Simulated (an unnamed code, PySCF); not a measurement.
Breaking the Se3–H4 bond in H2SeZn (SMILES [ZnH][SeH]) (multiplicity 1 held, fragments rigid). Energies count from the point at 1.474 Å.
Geometry at that point (charge 0, multiplicity 1):
```xyz
4

Zn    -0.709    -0.510    -0.829
H     -1.614    -1.165    -1.883
Se     0.654     0.505     0.741
H      0.655    -0.719     1.562
```

R- and RO- levels are restricted; in cc, def2 and unpolarised 6-31G sets they are followed outwards from rest. U- levels take the lowest unrestricted solution at each point, which mixes spins at long bonds. Active spaces are followed from a long bond inwards. Left out are points that failed, MP2 points that dive below the minimum, coupled-cluster points behind a jump of the amplitudes or a sharp parting from full CI or MRCI, small-basis points behind a change of solution, and semi-empirical points at long bonds. Of the coupled-cluster curves, these end over 12 kcal/mol above U-CCSD(T), on another limit or by the restricted method's failure: R-CCSD/def2-TZVPP. Levels need not reach the same state.

Correlated levels freeze the cores. Filled d and f shells under p-block atoms count as core. Rows in LANL2DZ carry no dispersion term and start afresh at each structure. LANL2DZ brings its own core potentials from Na on.

Programs: the unnamed code with Gaussian orbitals; PySCF for LANL2DZ rows.

Energies in kcal/mol.

```tsv
R (Å)	R-B3LYP/LANL2DZ	U-B3LYP/def2-TZVPP	R-CCSD/def2-TZVPP	CASSCF(4,3)/def2-TZVPP	SC-NEVPT2 on CASSCF(4,3)/def2-TZVPP	FIC-MRCISD+Q on CASSCF(4,3)/def2-TZVPP
1.179	39.5	35.1	35.3	37.4	38.7	35.3
1.326	8.8	6.7	6.5	7.7	8.0	6.6
1.474	0.0	0.0	0.0	0.0	0.0	0.0
1.621	2.3	4.2	4.5	3.2	3.5	4.4
1.769	10.0	13.5	14.1	11.3	12.3	13.7
1.990	25.4	30.6	31.4	26.2	28.5	30.5
2.211	41.6	47.8	48.1	40.1	43.8	46.1
2.579	65.8	68.8	69.5	56.8	62.5	65.1
2.948	84.5	77.5	82.6	65.5	72.5	75.2
3.390	100.3	81.1	90.4	69.7	77.3	80.1
3.979	113.0	82.5	94.3	71.1	79.1	81.9
4.716	left out	82.8	95.8	71.4	79.5	82.3
```

Doubts at one or more of the structures used: a restricted determinant that unrestricted orbitals would lower (R-B3LYP/LANL2DZ, R-CCSD/def2-TZVPP); a spin-contaminated determinant (U-B3LYP/def2-TZVPP); other coupled-cluster roots lie near (R-CCSD/def2-TZVPP); active orbitals that take no part (CASSCF(4,3)/def2-TZVPP, SC-NEVPT2 on CASSCF(4,3)/def2-TZVPP, FIC-MRCISD+Q on CASSCF(4,3)/def2-TZVPP).
